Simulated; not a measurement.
Be, configuration 1s1.75 2s2 2p0.25 (fractional occupations, a model configuration). Calculated with a radial shooting solver on a logarithmic mesh with Libxc functionals: Dirac Kohn-Sham, BLYP, spin-unpolarised, spherical densities, finite nucleus; open shells fill j = l - 1/2 first; Fermi nuclear charge, rms radius 2.519 fm.

Normalised radial functions P(r) = r R(r) (large component), r in bohr:

r	1s1/2	2p3/2
0.03294	0.4326	0.0020
0.04089	0.5199	0.0030
0.05074	0.6202	0.0045
0.06298	0.7329	0.0068
0.07816	0.8560	0.0101
0.09623	0.9808	0.0148
0.1194	1.1103	0.0218
0.1482	1.2304	0.0319
0.184	1.3283	0.0460
0.2283	1.3889	0.0655
0.2834	1.3970	0.0919
0.3517	1.3404	0.1265
0.4365	1.2145	0.1705
0.5417	1.0264	0.2243
0.667	0.8061	0.2846
0.8278	0.5676	0.3533
1.027	0.3527	0.4230
1.275	0.1886	0.4876
1.583	0.0842	0.5372
1.964	0.0300	0.5578
2.438	0.0081	0.5416
3.025	0.0015	0.4882
3.755	0.0002	0.4049
4.623	0.0000	0.3089
5.738	0.0000	0.2081
7.121	0.0000	0.1222
8.838	0.0000	0.0613
10.97	0.0000	0.0254

1s1/2: eigenvalue -114.91 eV, 0 radial nodes, <r> = 0.412 bohr, 90 % of the charge inside 0.742 bohr. 2p3/2 (empty): eigenvalue -2.477 eV, 0 radial nodes, <r> = 2.90 bohr, 90 % of the charge inside 4.97 bohr.

Cost: the calculation behind this took 0.06 s on one thread (processor not recorded).
